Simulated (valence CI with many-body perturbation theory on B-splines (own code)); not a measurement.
# No87+: what the settings do

Computed by configuration interaction combined with many-body perturbation theory (CI+MBPT): five valence electrons over a frozen Dirac-Fock core [Ne], a basis of 6 s, 6 p, 5 d, 3 f, 1 g functions for each j, with the one-electron correlation potential Σ1 (screened to all orders), the two-electron term Σ2, the three-electron term Σ3, Breit, model QED; selected single and double excitations, second order for the rest, scaled by the run's own slope (own B-spline code, finite nucleus).

No measured spectrum was set against this ion. As an estimate, large intervals hold to a few tenths of a per cent, small ones and those within an open d or f shell to about a per cent. Among the levels kept, up to 860 cm⁻¹ of a level comes from second order outside the variational space, and about a tenth of that is noise between levels of different J, which matters for small intervals.

The reference run has the lowest level (3s^2 3p1/2^2 3p3/2) J=3/2 and an ionisation energy of 12979.1 eV. Its largest variational space holds 9999 state functions.

Levels are named by their leading jj configuration (3d3/2^4 stands for four electrons in 3d with j = 3/2), which in mixed levels can hold well under half, so a name can repeat and another be missing. Letters in brackets count levels of one name in rising energy.

Changed runs:
A. size limit of the variational space 10000 → 3000; second order for the rest on → off; lowest core n in screening and Σ2 1 → 3
B. scale of Σ2 1 → 0.8
C. scale of Σ1 1 → 0
D. Davidson iteration limit 60 → 1 (bad on purpose)

Excitation energies of the reference run in cm⁻¹, and shifts in cm⁻¹:

| Level | Reference | B | C | D |
| --- | --- | --- | --- | --- |
| (3s^2 3p1/2^2 3d3/2) J=3/2 | 2817660 | +627 | +2991 | -322 |
| (3s^2 3p1/2^2 3d5/2) J=5/2 | 5859520 | +920 | +163 | +100 |
| (3s^2 3p1/2 3p3/2^2) J=3/2 | 14139900 | -748 | -4125 | +1885 |
| (3s^2 3p1/2 3p3/2^2) J=5/2 | 14265400 | -676 | -4116 | +1999 |
| (3s^2 3p1/2 3p3/2^2) J=1/2 | 14460500 | -600 | -4127 | -239 |
| (3s 3p1/2^2 3p3/2^2) J=5/2 | 16564000 | -374 | -889 | +2010 |
| (3s^2 3p1/2 3p3/2 3d3/2) J=3/2 [a] | 16807400 | -178 | -1037 | +1264 |
| (3s^2 3p1/2 3p3/2 3d3/2) J=5/2 [a] | 16901800 | -151 | -1126 | +1822 |
| (3s 3p1/2^2 3p3/2^2) J=1/2 | 16904700 | -228 | -1007 | -638 |
| (3s^2 3p1/2 3p3/2 3d3/2) J=1/2 [a] | 16970200 | -63 | -1072 | -720 |
| (3s^2 3p1/2 3p3/2 3d3/2) J=3/2 [b] | 16990800 | +18 | -1066 | +1409 |
| (3s^2 3p1/2 3p3/2 3d3/2) J=7/2 | 17036400 | -151 | -1136 | +1363 |
| Ionisation energy (eV) | 12979.1 | -0.066 | -1.0 | -0.4 |

Run A: It gave no result: the setting left no core shell for the response of the core. The program said: "need at least one array to concatenate".

Run D: The Davidson iterations stopped at their limit.

Time and hardware: 5 timed runs behind this (2 unconverged or failed) lasted 7.2 to 28 s of wall time each (median 27 s), on one thread of Arm Neoverse N1. The hosts were shared, so the times are rough.
